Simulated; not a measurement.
Reactions of `[NH2][SnH]([OH])[CH]=O`.

Program: an electronic-structure code. Geometries: PBE0-D4/def2-TZVP. ΔE: electronic, gas phase. CBS: MP2 limit from def2 TZ/QZ plus the TZ coupled-cluster correction, frozen cores. This one scheme is used for every species. Functionals use def2-TZVPP. Elements past krypton have def2 core potentials. For I, Sn outer-core shells are correlated without core-valence functions, which leaves a few kJ/mol of doubt a bond. One conformer a species, not always the lowest.

```tsv
reaction	ωB97X-V (kcal/mol)	CCSD(T)/CBS(def2) (kcal/mol)
`[NH2][SnH]([OH])[CH]=O` + H–F → `[NH2][SnH]([OH])[F]` + `C=O`	-24.1	-22.0
`[NH2][SnH]([OH])[CH]=O` + HCl → `[NH2][SnH]([OH])[Cl]` + `C=O`	-30.4	-30.2
`[NH2][SnH]([OH])[CH]=O` + H₂ → `[NH2][SnH2][OH]` + `C=O`	-8.9	-7.9
`[NH2][SnH]([OH])[CH]=O` + `CCS` → `[NH2][SnH]([OH])[SH]` + `CCC=O`	-31.7	-32.0
`[NH2][SnH]([OH])[CH]=O` + H₂S → `[NH2][SnH]([OH])[SH]` + `C=O`	-21.1	-22.0
`[NH2][SnH]([OH])[CH]=O` + HI → `O=[CH][SnH]([OH])[I]` + NH₃	-26.8	-28.5
`[NH2][SnH]([OH])[CH]=O` → `O=C[NH][SnH2][OH]`	-24.9	-22.4
`[NH2][SnH]([OH])[CH]=O` + `[CH3][SnH2][CH3]` → `[CH3][SnH]([NH2])[OH]` + `[CH3][SnH2][CH]=O`	-1.5	-1.7
```

Largest T1 diagnostic: 0.016, for `O=C[NH][SnH2][OH]`.

Wall-clock times of runs on species here (2 to 11 atoms): PBE0-D4/def2-TZVPP single point (19 runs), 0.05 to 3.6 s each; PBE0-D4/def2-TZVP vibrational analysis (16 runs), 0.15 s to 2.5 min each. They ran on 2 to 4 threads of various AMD EPYC, Arm Neoverse and Intel Xeon processors (where recorded). Some hosts were shared, so the times are rough. The program was a development build.
